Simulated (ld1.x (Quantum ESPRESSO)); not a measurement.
# Configuration tests for magnesium (Mg) (PAW)

ld1.x (Quantum ESPRESSO) 7.5 input, shortened:

```
&input
   title='Mg', zed=12., rel=1, dft='PBESOL', iswitch=3,
   config='[Ne] 3s2 3p0 3d-2'
 /
 &inputp
   pseudotype=3, lpaw=.true., tm=.true., lloc=-1, rcloc=4.25,
   nlcc=.true., new_core_ps=.true.,
   which_augfun='PSQ', rmatch_augfun_nc=.true.
 /
6
3S  1  0   2.00   0.00  2.05  2.30  0.0
3S  1  0   0.00   4.70  2.05  2.30  0.0
3P  2  1   0.00   0.00  3.65  4.35  0.0
3P  2  1   0.00   0.40  3.65  4.35  0.0
3D  3  2  -2.00  -0.20  3.55  3.85  0.0
3D  3  2  -2.00   1.10  3.55  3.85  0.0
 &test
   configts(1)='3s2 3p0'
 /
```

Energies are relative to the spin-unpolarised reference configuration 3s2 3p0; without spin polarisation the order of configurations can differ from experiment.

Its overlap operator is not positive definite in a basis up to 400 Ry (lowest eigenvalue s -13.45), so the file is unfit for use: the generalised eigenproblem breaks down once the basis is large enough, and its test numbers describe a broken file.

```csv
valence configuration,charge,ΔE all-electron (eV),error AE − PS (meV)
3s1 3p0,+1,7.920,-7.4
3s1.5 3p0,+0.5,3.129,-1.4
3s1 3p1,0,3.474,-2.1
3s0 3p1,+1,12.230,-18
3s0 3p2,0,7.126,-10.0
```

The ghost test of this file was not conclusive.

The calculation behind this took 4.3 s of wall time on one thread (processor not recorded).
